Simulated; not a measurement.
Ionisation ladder of ruthenium, from Ru XIII to Ru XXIV. Each ion is in the ground configuration listed by NIST, and IE = E(next ion) - E(this ion). Method: Dirac Kohn-Sham, PBEsol, spin-unpolarised, spherical densities, finite nucleus; open shells are shared between the two j in proportion to 2j + 1; Fermi nuclear charge, rms radius 4.4809 fm; computed with a radial shooting solver on a logarithmic mesh with Libxc functionals.

species	configuration	E (hartree)	IE, Delta-SCF (eV)	-e(HOMO) (eV)	HOMO	<r> HOMO (bohr)	IE, NIST (eV)	kind	error (eV)
Ru XIII	[Ar] 3d10 4s2 4p2	-4481.68301	269.67	256.43	4p3/2	0.967	271	theory	-1.3
Ru XIV	[Ar] 3d10 4s2 4p1	-4471.77285	293.03	279.59	4p3/2	0.952	295.9	semi-emp.	-2.9
Ru XV	[Ar] 3d10 4s2	-4461.00437	352.82	340.51	4s1/2	0.892	348	theory	+4.8
Ru XVI	[Ar] 3d10 4s1	-4448.03856	377.55	365.13	4s1/2	0.880	376.3	exp.	+1.3
Ru XVII	[Ar] 3d10	-4434.16398	672.28	642.04	3d5/2	0.375	670	theory	+2.3
Ru XVIII	[Ar] 3d9	-4409.45811	730.22	699.08	3d5/2	0.368	723	theory	+7.2
Ru XIX	[Ar] 3d8	-4382.62315	789.79	757.76	3d5/2	0.361	784	theory	+5.8
Ru XX	[Ar] 3d7	-4353.59885	850.98	818.07	3d5/2	0.355	845	theory	+6.0
Ru XXI	[Ar] 3d6	-4322.32597	913.75	879.98	3d5/2	0.349	905	theory	+8.8
Ru XXII	[Ar] 3d5	-4288.74627	978.08	943.45	3d5/2	0.344	981	theory	-2.9
Ru XXIII	[Ar] 3d4	-4252.80252	1043.9	1008.5	3d5/2	0.338	1048	theory	-4.1
Ru XXIV	[Ar] 3d3	-4214.43859	1111.3	1075.0	3d5/2	0.333	1115	theory	-3.7

Reference values: NIST Atomic Spectra Database (exp. = measured, semi-emp. = semi-empirical, theory = theoretical value adopted there). The ionisation energy per charge of the ion left behind rises most, in proportion, at Ru XVII ([Ar] 3d10), from 23.597 to 39.546 eV. Spin polarisation and multiplet splitting are left out, so open shells lie too high by an amount that depends on their filling. Sharing an open shell by 2j + 1 raises it above the true ground level by a part of the spin-orbit splitting, which enters the differences from NIST.

Beside tabulated values, note that spin-unpolarised runs miss the spin-polarisation part of the exchange energy of open shells.

Cost: 13 timed runs behind this needed 0.05 to 2.5 s of wall time each (median 0.05 s), on one thread (processor not recorded).
